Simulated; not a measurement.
A geometry optimisation was started from the structure below. C2H8Al2, drawn as [CH3][Al]([CH3])[AlH2].

```xyz
12

C     -0.4492     1.9250     0.2246
Al     2.3773    -0.7133    -0.1201
C     -1.4512    -1.3547    -0.1285
Al     0.0011    -0.0003    -0.0001
H     -0.0378     2.5016    -0.6291
H     -0.0077     2.2985     1.1711
H     -1.5516     2.0450     0.2565
H      3.5418     0.3746    -0.0169
H      2.7374    -2.2587    -0.3004
H     -1.3472    -2.0860     0.6991
H     -1.3772    -1.8830    -1.1011
H     -2.4356    -0.8486    -0.0550
```
Charge 0, spin multiplicity 1.

Question: Does this structure survive relaxation with PBE0/def2-TZVP, restricted, and what comes out?

Answer: After 5 energy evaluations the energy has fallen by 14.27 kJ/mol and the intended bonds are there. The end point (C2v): saddle of order 2 or more (86i, 45i, 31i cm⁻¹; values under 40i may be noise). The lowest imaginary mode moves mainly H8, H9. The symmetry of the start probably held the run here.
Displaced along the imaginary mode, the structure relaxes by a further 4.60 kJ/mol and now the bonds are those of the previous point (now against before: another conformation, C–Al–Al–H torsions 89/91° against 0/180°). The end point (C2): very flat minimum (lowest mode 14 cm⁻¹; its symmetry is not resolved).

Final geometry:
Bond lengths (Å): C1–Al4 1.966, C1–H5 1.093, C1–H6 1.098, C1–H7 1.095, Al2–Al4 2.605, Al2–H8 1.600, Al2–H9 1.600, C3–Al4 1.966, C3–H10 1.093, C3–H11 1.098, C3–H12 1.095; angles (°): Al4–C1–H5 113.9, Al4–C1–H6 109.1, Al4–C1–H7 111.8, H5–C1–H6 106.7, H5–C1–H7 108.3, H6–C1–H7 106.6, Al4–Al2–H8 122.8, Al4–Al2–H9 122.8, H8–Al2–H9 114.3, Al4–C3–H10 114.0, Al4–C3–H11 109.1, Al4–C3–H12 111.8, H10–C3–H11 106.7, H10–C3–H12 108.3, H11–C3–H12 106.6, C1–Al4–Al2 121.3, C1–Al4–C3 117.3, Al2–Al4–C3 121.3.

Another start of this set ends 18.46 kJ/mol lower at this level ([CH3][AlH][CH2][AlH2]; C1). Bonds are judged by distance (1.2 times the sum of covalent radii, 1.32 for bridging hydrogen, 1.5 where pieces are held stiffly; atoms across a flat four-ring of two O, N, S or halogen bridges, and doubly bridged s-block atoms, are not joined).
